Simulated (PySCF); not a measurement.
# Dipole response of Ac⁸⁴⁺ (actinium, charge +84)

[He] 2s2 2p1, 2P determinant. All numbers are calculated (PySCF 2.14, the spin-free X2C one-electron Hamiltonian (Gaussian nucleus), in an uncontracted even-tempered set (18 s from 70 bohr⁻², ratio 2.2; 13 p from 91 bohr⁻², ratio 2.2; 5 d from 330 bohr⁻², ratio 2.4; 5 f from 500 bohr⁻², ratio 2.4; 4 g from 750 bohr⁻², ratio 2.4)). Coupled (time-dependent) response in atomic units; α is the mean over directions.

```
method  mean α (bohr³)                     α xx, yy, zz  C₆ (like pair)      S(−4)
   UHF       3.206e-05  3.711e-05, 2.198e-05, 3.711e-05       1.040e-07  2.423e-09
  PBE0       3.193e-05  3.696e-05, 2.187e-05, 3.696e-05       1.034e-07  2.406e-09
```

S(−4) is the Cauchy moment in α(ω) = α(0) + S(−4) ω² + …

Spin-orbit coupling is absent.

α(iu) at PBE0:

| u (hartree) | α(iu) (bohr³) |
| --- | --- |
| 0 | 3.193e-05 |
| 10.0 | 3.169e-05 |
| 20.0 | 3.100e-05 |
| 40.0 | 2.854e-05 |
| 60.0 | 2.530e-05 |
| 80.0 | 2.196e-05 |
| 100 | 1.893e-05 |
| 150 | 1.331e-05 |
| 200 | 9.948e-06 |
| 300 | 6.547e-06 |
| 500 | 3.934e-06 |

A single London oscillator, α(iu) = α/(1 + u²/ω²), gives C₆ = (3/4) ω α². Matching the computed C₆ needs ω = 4 × 1.034e-07 / (3 × 3.193e-05²) = 135 hartree.

For an ion, C₆ is the dispersion term alone; charge-induced terms of lower order in 1/R come first.

The components differ because the open shell of this determinant is not spherical; for a pure term their mean is the scalar polarisability.

Spin-orbit coupling, absent here, splits the open shell strongly.
